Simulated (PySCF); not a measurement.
PySCF input:

```python
from pyscf import gto, scf, dft

mol = gto.M(
    atom='''
    B    -1.14843013   -0.20711146   -0.57074051
    H    -2.11309867   -0.00850657    0.29779315
    H    -1.98906154    0.74003706   -0.22342433
    H    -1.35046174   -0.84431374   -1.53393370
    O     1.23993208    0.13546234    0.48961728
    C     0.21255265    0.01077363    0.06605486
    ''',
    basis='def2-tzvpd',
    charge=1,
    spin=1,
    verbose=4,
)

mf = dft.UKS(mol, xc='tpssh').density_fit(auxbasis='def2-universal-jkfit')
mf.grids.level = 3
mf.conv_tol = 1e-9
mf.max_cycle = 100
mf.max_memory = 1500
mf.kernel()
if not mf.converged:
    mf = mf.newton()
    mf.kernel(mf.make_rdm1())
for _ in range(2):
    mo, _, stable, _ = mf.stability(return_status=True)
    if stable:
        break
    mf.kernel(mf.make_rdm1(mo, mf.mo_occ))
mf.analyze()
```

**Question.** Predict the final energy.

**Answer.** -139.64871 Eh (TPSSh/def2-TZVPD).
